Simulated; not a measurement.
Coulomb parameter of the 5f shell of the nobelium ion No2+ in the model configuration [Rn] 5f12 6d2, as a second difference U = [E(n + 0.5) + E(n - 0.5) - 2 E(n)] / (0.5)^2 with all orbitals relaxed. "Bare": the charge of the atom changes with n. "Screened": the 6d shell takes up the change at fixed total charge, which measures U(5f,5f) + U(6d,6d) - 2 U(5f,6d). Calculated with a radial shooting solver on a logarithmic mesh with Libxc functionals: Dirac Kohn-Sham, LDA (Slater exchange, Perdew-Wang correlation), spin-unpolarised, spherical densities, finite nucleus; open shells are shared between the two j in proportion to 2j + 1; Fermi nuclear charge, rms radius 5.9 fm (estimated from 0.836 A^(1/3) + 0.57 fm).

case               configuration  E - E(n) (eV)
start              [Rn] 5f12 6d2          0.000
bare +0.5        [Rn] 5f12.5 6d2        -13.541
bare -0.5        [Rn] 5f11.5 6d2         17.349
screened +0.5  [Rn] 5f12.5 6d1.5         -6.762
screened -0.5  [Rn] 5f11.5 6d2.5          7.656

U(bare) = 15.232 eV, U(screened by 6d) = 3.576 eV.

Cost: 5 timed runs behind this took 0.19 to 0.2 s of wall time each (median 0.19 s), on one thread (processor not recorded).
